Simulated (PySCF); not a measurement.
C3H11FSi2.
Geometry (PBE0-D3(BJ)/def2-SVP, Å), atoms numbered from 1 in this order:
```
atom  x, y, z in Å
C1     1.204   -1.309   -0.533
C2     0.352   -1.056    0.690
F3    -0.636   -2.034    0.735
C4    -0.322    0.312    0.745
Si5   -1.848    0.430   -0.384
Si6    0.848    1.773    0.472
H7     2.085   -0.650   -0.545
H8     1.559   -2.350   -0.526
H9     0.633   -1.144   -1.459
H10    0.966   -1.197    1.598
H11   -0.725    0.456    1.765
H12   -2.234    1.872   -0.495
H13   -1.539   -0.071   -1.757
H14   -3.007   -0.324    0.172
H15    1.168    1.949   -0.978
H16    0.199    3.018    0.977
H17    2.132    1.556    1.212
```

A calculation gives these core lines: C 1s: 290.10 (area 1), 290.91 (area 1), 293.06 (area 1) eV; F 1s: 691.96 eV; Si 1s: 1846.41 (area 1), 1846.60 (area 1) eV; Si 2p3/2: 106.65 (area 1), 106.85 (area 1) eV.

Method used: delta-SCF UKS SCAN, pcX-2 on the ionised atom, pcseg-1 elsewhere, spin-free X2C in PySCF. One conformer (not necessarily the lowest) at the PBE0-D3(BJ)/def2-SVP geometry, without solvent, vibrations or thermal averaging.

(1) Order the carbon atoms by C 1s binding energy.

(2) Order the silicon atoms by Si 1s binding energy.

(3) Order the silicon atoms by Si 2p3/2 binding energy.

Answers

(1) 290.10 eV: C4 (sp3 carbon bound to silicon); 290.91 eV: C1 (methyl carbon); 293.06 eV: C2 (sp3 C–F carbon). The listed C 1s values span 2.96 eV, from C4 (bonded to C, H and 2 Si) to C2 (bonded to F, 2 C and H). The widest gap between neighbouring values is 2.15 eV, between 290.91 and 293.06 eV. Summing the Pauling electronegativity differences to the bonded atoms, each weighted by its formal bond order, gives -1.65 for the lowest site and +1.08 for the highest; no listed site has a larger sum than the highest.

(2) 1846.41 eV: Si5 (SiH3 silicon); 1846.60 eV: Si6 (SiH3 silicon). The 2 Si 1s values lie within 0.19 eV of each other; Gaussian lines of 0.5 eV full width would blend them into one maximum.

(3) 106.65 eV: Si5 (SiH3 silicon); 106.85 eV: Si6 (SiH3 silicon). The 2 Si 2p3/2 values lie within 0.20 eV of each other.

Bonded neighbours of each site: C1: C and 3 H; C2: F, 2 C and H; F3: C; C4: C, H and 2 Si; Si5: C and 3 H; Si6: C and 3 H.

Task: What is the longest wavelength that can ionise C 1s of C2 vertically?

Result: λ = hc/E = 12398.42 eV Å / 293.06 eV = 42.307 Å.

2p3/2 and 2p1/2 are the ΔSCF energy of one spin-free 2p hole plus the eigenvalues of a spin–orbit and ligand-field matrix of the shell. 2p1/2 minus 2p3/2 (ligand field included): Si 0.62 eV.

On Arm Neoverse V1, one thread, no GPU, on a shared host, this took 1.9 min wall.
